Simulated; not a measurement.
Reaction: CH4Si (methylidenesilane, SMILES C=[SiH2]) → CH4Si+ (parent SMILES C=[SiH2], doublet) + e-
Each species at its own B3LYP-D3(BJ)/def2-TZVP minimum.

Total energies in hartree. UHF or UKS for unpaired electrons; spin-orbit terms are left out. Correlated methods leave the cores frozen. No relativity. The restricted determinant of CH4Si (C=[SiH2], singlet) is unstable towards broken spin symmetry in at least one set run. The spin of CH4Si+ (parent SMILES C=[SiH2], doublet) was assumed, and the state is the lowest solution found for it.

| species | HF/cc-pV(T+d)Z | CCSD(T)/cc-pV(T+d)Z | HF/cc-pV(Q+d)Z | CCSD(T)/cc-pV(Q+d)Z | CCSDT(Q)/cc-pV(T+d)Z |
|---|---|---|---|---|---|
| 1: CH4Si (methylidenesilane, SMILES C=[SiH2]) | -329.08975 | -329.42985 | -329.09617 | -329.45243 | -329.43169 |
| 2: CH4Si+ (parent SMILES C=[SiH2], doublet) | -328.82778 | -329.10965 | -328.83375 | -329.12971 | -329.11099 |

Question: Work out the adiabatic ionisation energy (0 K, harmonic B3LYP-D3(BJ) zero-point energies) in eV: take Hartree-Fock from cc-pV(Q+d)Z, extrapolate the CCSD(T) correlation energy as X^-3 (X = 3, 4), and add CCSDT(Q) - CCSD(T) in cc-pV(T+d)Z. The further terms named in the bracket sum to -0.00045 hartree. 1 hartree = 27.211 eV.

Answer: 
Species 1: correlation (64·(-0.35626) - 27·(-0.34010))/37 = -0.36805; step -0.00184; E1 = -329.09617 + (-0.36805) + (-0.00184) = -329.46606
Species 2: correlation (64·(-0.29596) - 27·(-0.28187))/37 = -0.30624; step -0.00134; E2 = -328.83375 + (-0.30624) + (-0.00134) = -329.14133
-1·E1 +1·E2 -0.00045 = 0.32428 hartree = 8.82 eV.
